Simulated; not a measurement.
Compare A (`N=C=C(F)[SeH]`) with its isomer B (`FC1([SeH])C=N1`).

Isolated molecules relaxed with PBE0-D4/def2-TZVP; ΔE leaves out vibrations. CCSD(T)/CBS adds triple-zeta CCSD(T) − MP2 to the extrapolated MP2 energy (def2 sets, frozen cores). Functionals use def2-TZVPP. B3LYP here is the variant with VWN-RPA as its local correlation; programs differ in this. For Se outer-core shells are correlated without core-valence functions, which leaves a few kJ/mol of doubt a bond. Scalar relativity is left out up to krypton. Each species was taken in one conformer, which may not be the lowest.

(1) Which isomer does CCSD(T)/CBS put lower? Give the gap. (Estimate.)

(2) Give E(B) − E(A) in kcal/mol with PBE-D4, B3LYP, r2SCAN-D4, B2PLYP, CCSD/def2-TZVPP, HF/def2-TZVPP, PBE0-D4. (Estimate.)

Largest T1 diagnostic: 0.013.

Answers

(1) The calculation gave: A, by 5.7 kcal/mol.

(2) The program gave: PBE-D4 10.3, B3LYP 12.0, r2SCAN-D4 9.3, B2PLYP 9.3, CCSD/def2-TZVPP 6.0, HF/def2-TZVPP 7.4, PBE0-D4 7.5. None reverses the order clearly.

From PBE to PBE0 (25 % exact exchange), in def2-TZVPP and without D4, E(B) − E(A) moves by −2.9 kcal/mol. In def2-TZVPP, CCSD(T) changes the Hartree–Fock value by −1.2 kcal/mol (the triples alone add +0.2 kcal/mol) and MP2 changes it by −3.3 kcal/mol.

Wall times of runs on species here (7 atoms): PBE0-D4/def2-TZVPP single point (2 runs), 1.6 to 2.3 s each; r2SCAN-D4/def2-TZVPP single point (2 runs), 2 to 3.6 s each; PBE0-D4/def2-TZVP relaxation (2 runs), 24 to 25 s each; PBE0-D4/def2-TZVP vibrational analysis, 86 s. They ran on 4 threads of Arm Neoverse V1 or Intel Xeon Platinum 8488C (where recorded). Some hosts were shared with other jobs. The program was a development build.
